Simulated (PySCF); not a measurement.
Geometry:
```csv
atom,x (Å),y (Å),z (Å)
C1,-1.347,-0.412,1.889
C2,-1.660,-0.217,0.614
C3,-0.710,-0.203,-0.488
C4,-1.099,0.014,-1.744
C5,0.723,-0.458,-0.185
C6,1.148,-1.691,0.092
C7,1.654,0.659,-0.207
C8,1.362,1.953,-0.281
F9,0.117,2.445,-0.350
H10,-2.097,-0.405,2.662
H11,-0.332,-0.583,2.207
H12,-2.690,-0.040,0.330
H13,-0.397,0.031,-2.561
H14,-2.132,0.189,-1.992
H15,2.183,-1.903,0.303
H16,0.467,-2.524,0.119
H17,2.702,0.406,-0.133
H18,2.098,2.744,-0.284
```

- coordinates at the GFN2-xTB level
- shieldings: GIAO PBE0/pcSseg-1
- code: PySCF 2.14.0 with density-fitted response routines
- no solvent model, single conformer, no relativistic terms

Task: Predict the 2D correlation tables (HSQC, COSY, HMBC).

Result: 

HSQC (one-bond C–H):
| δH | δC |
| --- | --- |
| 6.80 (H12) | 146.5 (C2) |
| 6.64 (H18) | 158.5 (C8) |
| 5.72 (H11) | 124.6 (C1) |
| 5.65 (H17) | 120.3 (C7) |
| 5.63 (H15) | 125.9 (C6) |
| 5.58 (H10) | 124.6 (C1) |
| 5.47 (H14) | 125.0 (C4) |
| 5.34 (H13) | 125.0 (C4) |
| 5.05 (H16) | 125.9 (C6) |

COSY cross peaks (H two or three bonds apart, from the bond graph; peaks can be absent where the dihedral angle is near 90°):
| δH | δH |
| --- | --- |
| 6.80 (H12) | 5.72 (H11) |
| 6.80 (H12) | 5.58 (H10) |
| 6.64 (H18) | 5.65 (H17) |
| 5.72 (H11) | 5.58 (H10) |
| 5.63 (H15) | 5.05 (H16) |
| 5.47 (H14) | 5.34 (H13) |

HMBC (two and three bonds, from the bond graph):
| δH | δC |
| --- | --- |
| 6.80 (H12) | 156.9 (C3), 149.4 (C5), 125.0 (C4), 124.6 (C1) |
| 6.64 (H18) | 149.4 (C5), 120.3 (C7) |
| 5.72 (H11) | 156.9 (C3), 146.5 (C2) |
| 5.65 (H17) | 158.5 (C8), 156.9 (C3), 149.4 (C5), 125.9 (C6) |
| 5.63 (H15) | 156.9 (C3), 149.4 (C5), 120.3 (C7) |
| 5.58 (H10) | 156.9 (C3), 146.5 (C2) |
| 5.47 (H14) | 156.9 (C3), 149.4 (C5), 146.5 (C2) |
| 5.34 (H13) | 156.9 (C3), 149.4 (C5), 146.5 (C2) |
| 5.05 (H16) | 156.9 (C3), 149.4 (C5), 120.3 (C7) |

Chemical shifts δ = σref − σ; TMS for $^{1}$H, $^{13}$C, all at this level.

Short H···H contacts in this conformer between protons four or more bonds apart (candidates for NOE cross peaks, intensity ∝ r⁻⁶): H12···H14 2.40 Å, H15···H17 2.41 Å.

Shifts are as computed. Against solution values, carbons near 30 ppm lie about +3 ppm off and those near 130 ppm about +5 ppm. Of 1211 compounds with measured shifts, 218 miss one by over three times the rms of a fit or turn the order of signals round; such compounds aren't used in these exercises.

Cost: the PBE0/pcSseg-1 NMR shielding run behind this (18 atoms in its input) needed 87 s of wall time on one thread of Intel Xeon at 2.5 GHz, with a peak memory of 0.87 GiB. The host was shared with other jobs.
